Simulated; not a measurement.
The numbers below are computed, except where a source is named.
Species: At8+. Configuration: [Xe] 4f14 5d9.

Level of theory: Dirac Kohn-Sham, PBE, spin-unpolarised, spherical densities, finite nucleus; open shells are shared between the two j in proportion to 2j + 1; Fermi nuclear charge, rms radius 5.5391 fm (a radial shooting solver on a logarithmic mesh with Libxc functionals).

Energy parts (Ry):
total: -45806.8658
kinetic: 54006.0376
electron-nucleus: -115865.3192
Hartree: 16876.3709
exchange-correlation: -823.9551

Orbitals (lengths in bohr, moments of r in powers of bohr; r(max) is where P^2 peaks; r(90%) holds 90 % of the orbital's charge):
orbital  occ.  eigenvalue (Ry)  <1/r>  r(90%)      <r^2>    r(max)  small-component weight
1s1/2       2        -7039.898  107.1  0.0281  0.0003254  0.009301                1.06e-01
2s1/2       2        -1281.794  26.67   0.100   0.004856   0.05456                2.46e-02
2p1/2       2        -1233.640  26.64  0.0872   0.003395   0.03964                2.48e-02
2p3/2       4        -1042.557  20.80  0.0995   0.004571   0.04771                2.15e-02
3s1/2       2        -318.7902  9.767   0.244    0.03142    0.1536                8.34e-03
3p1/2       2        -296.8245  9.681   0.235    0.02843    0.1428                8.30e-03
3p3/2       4        -253.7461  8.150   0.259    0.03469    0.1590                7.36e-03
3d3/2       4        -217.7455  8.051   0.233    0.02632    0.1231                7.25e-03
3d5/2       6        -208.6849  7.719   0.239    0.02801    0.1275                7.00e-03
4s1/2       2        -81.19771  4.164   0.520     0.1489    0.3440                2.92e-03
4p1/2       2        -71.52854  4.055   0.527     0.1502    0.3408                2.83e-03
4p3/2       4        -60.76399  3.527   0.576     0.1801    0.3732                2.46e-03
4d3/2       4        -45.03122  3.337   0.594     0.1844    0.3631                2.26e-03
4d5/2       6        -43.02214  3.220   0.610     0.1944    0.3727                2.17e-03
4f5/2       6        -22.51980  2.910   0.651     0.2033    0.3252                1.82e-03
4f7/2       8        -22.04078  2.866   0.660     0.2090    0.3296                1.78e-03
5s1/2       2        -21.50804  1.781    1.11     0.6884    0.7357                8.47e-04
5p1/2       2        -18.02117  1.668    1.18     0.7673    0.7652                7.62e-04
5p3/2       4        -15.77191  1.481    1.29     0.9207    0.8377                6.51e-04
5d3/2     3.6        -10.68854  1.255    1.52      1.239    0.9346                4.86e-04
5d5/2     5.4        -10.36679  1.217    1.56      1.305    0.9596                4.64e-04

The highest occupied level is 5d5/2 at -141.05 eV. For comparison, the ionisation energy in NIST's Atomic Spectra Database is 149 eV (theoretical). In exact Kohn-Sham theory the highest level is minus the ionisation energy, but local and semilocal functionals leave it too shallow, through self-interaction and a potential that decays too fast; potentials with the right tail come closer. The density falls to 0.001 e/bohr^3 at r = 2.50 bohr. Summed over all electrons, <r^2> = 24.78 bohr^2, which gives a Langevin (diamagnetic) susceptibility term of -19.6 x 10^-6 cm^3/mol.

Beside tabulated values, note that spin-unpolarised runs miss the spin-polarisation part of the exchange energy of open shells.

The run behind this took 0.23 s of wall time on one thread (processor not recorded).
